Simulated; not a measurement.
Lr LXX, configuration [Ar] 3d10 4s2 4p4. All-electron calculation, non-relativistic Kohn-Sham, TPSS, spin-polarised, spherical densities, point nucleus; open shells are filled with parallel spins first (spin-orbit coupling, left out, can overturn this in heavy ions); meta-GGA in the generalised Kohn-Sham scheme; relativity is left out, which matters for an element this heavy. Program: a radial shooting solver on a logarithmic mesh with Libxc functionals.

Normalised radial functions P(r) = r R(r), r in bohr:

```
   r/bohr * 3d down (the largest magnitude, 2.94, reaches the edge; | marks zero)
 0.000784 *
 0.001124 *
 0.001611 *
  0.00229 *
 0.003283 *
 0.004668 *
  0.00669 *
 0.009513 |*
  0.01363 | *
  0.01954 |    *
  0.02779 |          *
  0.03983 |                      *
  0.05664 |                                     *
  0.08118 |                                                    *
   0.1154 |                                                      *
   0.1654 |                                     *
   0.2371 |              *
   0.3372 |  *
   0.4833 *
   0.6872 *
```

3d down: eigenvalue -9198.4 eV, 0 radial nodes, <r> = 0.120 bohr, 90 % of the charge inside 0.183 bohr.

Run time: the run behind this needed 0.14 s on one thread (processor not recorded).
